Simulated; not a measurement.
Results of a calculation; reference values are marked as such.
Ionisation ladder of argon, from Ar I to Ar X. Each ion is in the ground configuration listed by NIST, and IE = E(next ion) - E(this ion). Code: a radial shooting solver on a logarithmic mesh with Libxc functionals. Model: non-relativistic Kohn-Sham, PBE, spin-unpolarised, spherical densities, point nucleus.

[
 {"species": "Ar I", "configuration": "[Ar]", "E (hartree)": "-527.34613", "IE, Delta-SCF (eV)": "16.074", "IE, NIST (eV)": "15.760", "kind": "exp.", "error (eV)": "+0.314"},
 {"species": "Ar II", "configuration": "[Ne] 3s2 3p5", "E (hartree)": "-526.75542", "IE, Delta-SCF (eV)": "28.671", "IE, NIST (eV)": "27.630", "kind": "exp.", "error (eV)": "+1.041"},
 {"species": "Ar III", "configuration": "[Ne] 3s2 3p4", "E (hartree)": "-525.70180", "IE, Delta-SCF (eV)": "42.587", "IE, NIST (eV)": "40.74", "kind": "semi-emp.", "error (eV)": "+1.852"},
 {"species": "Ar IV", "configuration": "[Ne] 3s2 3p3", "E (hartree)": "-524.13676", "IE, Delta-SCF (eV)": "57.626", "IE, NIST (eV)": "59.6", "kind": "semi-emp.", "error (eV)": "-1.954"},
 {"species": "Ar V", "configuration": "[Ne] 3s2 3p2", "E (hartree)": "-522.01904", "IE, Delta-SCF (eV)": "73.637", "IE, NIST (eV)": "74.8", "kind": "semi-emp.", "error (eV)": "-1.203"},
 {"species": "Ar VI", "configuration": "[Ne] 3s2 3p1", "E (hartree)": "-519.31292", "IE, Delta-SCF (eV)": "90.467", "IE, NIST (eV)": "91.29", "kind": "exp.", "error (eV)": "-0.823"},
 {"species": "Ar VII", "configuration": "[Ne] 3s2", "E (hartree)": "-515.98832", "IE, Delta-SCF (eV)": "124.72", "IE, NIST (eV)": "124.4", "kind": "semi-emp.", "error (eV)": "+0.3"},
 {"species": "Ar VIII", "configuration": "[Ne] 3s1", "E (hartree)": "-511.40493", "IE, Delta-SCF (eV)": "143.08", "IE, NIST (eV)": "143.46", "kind": "semi-emp.", "error (eV)": "-0.4"},
 {"species": "Ar IX", "configuration": "[Ne]", "E (hartree)": "-506.14695", "IE, Delta-SCF (eV)": "424.19", "IE, NIST (eV)": "422.6", "kind": "semi-emp.", "error (eV)": "+1.6"},
 {"species": "Ar X", "configuration": "[He] 2s2 2p5", "E (hartree)": "-490.55824", "IE, Delta-SCF (eV)": "484.49", "IE, NIST (eV)": "479.8", "kind": "semi-emp.", "error (eV)": "+4.7"}
]

Reference values: NIST Atomic Spectra Database (exp. = measured, semi-emp. = semi-empirical, theory = theoretical value adopted there). Errors are taken from the NIST values before rounding. The ionisation energy per charge of the ion left behind rises most, in proportion, at Ar IX ([Ne]), from 17.885 to 47.132 eV. Against the entries that are not theoretical the mean signed error is +0.6 % and the largest +4.5 %. Spin polarisation and multiplet splitting are left out, so open shells lie too high by an amount that depends on their filling.

Beside tabulated values, note that spin-unpolarised runs miss the spin-polarisation part of the exchange energy of open shells.

Timing: 11 timed runs behind this took 0.03 to 3.4 s of wall time each (median 0.05 s), on one thread (processor not recorded).
